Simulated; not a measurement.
Consider the redistribution: `[AlH2][SiH2][GeH3]` + `N/C(F)=C/[SiH3]` → `N[SiH2][GeH3]` + `F/[C]([AlH2])=C\[SiH3]`.

Gas-phase electronic energies from the program, PBE0-D4/def2-TZVP geometries. CBS: MP2 limit from def2 TZ/QZ plus the TZ coupled-cluster correction, frozen cores. Double bonds are as drawn, so ΔE can hold a change between cis and trans. For Ge outer-core shells are correlated without core-valence functions, which leaves a few kJ/mol of doubt a bond. Scalar relativity is left out up to krypton. Each species was taken in one conformer, which may not be the lowest.

`[AlH2][SiH2][GeH3]`:

Cartesian coordinates in Å:
```
Al 0.993 0.280 1.988
Si -0.215 0.992 -0.015
Ge -0.576 -0.889 -1.441
H 0.196 -0.236 3.261
H 2.581 0.267 2.002
H 0.538 2.004 -0.812
H -1.556 1.567 0.296
H -1.329 -0.495 -2.723
H 0.768 -1.521 -1.846
H -1.398 -1.967 -0.710
```

`N/C(F)=C/[SiH3]`:

Cartesian coordinates in Å:
```
N 0.061 -2.086 -0.811
C -0.229 -0.809 -0.428
F -1.483 -0.503 -0.787
C 0.506 0.073 0.251
Si -0.123 1.719 0.795
H 1.032 -2.344 -0.772
H -0.431 -2.419 -1.624
H 1.520 -0.226 0.494
H 0.973 2.409 1.525
H -1.295 1.609 1.707
H -0.531 2.577 -0.350
```

`N[SiH2][GeH3]`:

Z-matrix (Å, degrees):
```
Si
Ge 1 2.379
N 1 1.723 2 108.4
H 1 1.496 2 107.9 3 -126.0
H 1 1.487 2 110.7 3 117.5
H 2 1.539 1 111.0 3 173.1
H 2 1.542 1 110.4 3 53.9
H 2 1.538 1 111.7 3 -65.9
H 3 1.008 1 119.6 2 166.2
H 3 1.007 1 119.8 2 -51.1
```

`F/[C]([AlH2])=C\[SiH3]`:

Cartesian coordinates in Å:
```
F -0.438 1.515 0.823
C 0.257 0.766 -0.079
Al 1.574 1.670 -1.219
C -0.012 -0.540 -0.120
Si -1.271 -1.383 0.976
H 2.339 0.731 -2.238
H 1.826 3.226 -1.100
H 0.554 -1.117 -0.847
H -2.624 -0.810 0.759
H -0.908 -1.229 2.408
H -1.298 -2.829 0.637
```

```
                 species  SCS-MP2/def2-TZVPP energy (Eh)
    `[AlH2][SiH2][GeH3]`                     -2610.77234
       `N/C(F)=C/[SiH3]`                      -523.04052
         `N[SiH2][GeH3]`                     -2423.49153
`F/[C]([AlH2])=C\[SiH3]`                      -710.34489
```

Question: Work out ΔE.

Answer: ΔE = (-2423.49153) + (-710.34489) − (-2610.77234) − (-523.04052) = -0.02356 Eh = -61.9 kJ/mol. CCSD(T)/CBS gives -57.9 kJ/mol.

Largest T1 diagnostic among the species: 0.013.

Wall-clock times of runs on species here (10 to 11 atoms): PBE0-D4/def2-TZVPP single point (4 runs), 2.6 to 4.1 s each on 2 to 4 threads; PBE0-D4/def2-TZVP relaxation (4 runs), 26 to 42 s each on 2 to 4 threads; CCSD(T)/def2-TZVPP single point (4 runs), 1.8 to 2.8 min each on 2 to 4 threads; PBE0-D4/def2-TZVP vibrational analysis (2 runs), 2.5 to 2.7 min each on 2 threads. They ran on Arm Neoverse V1 or Arm Neoverse V2. The hosts were shared with other jobs. The program was a development build.
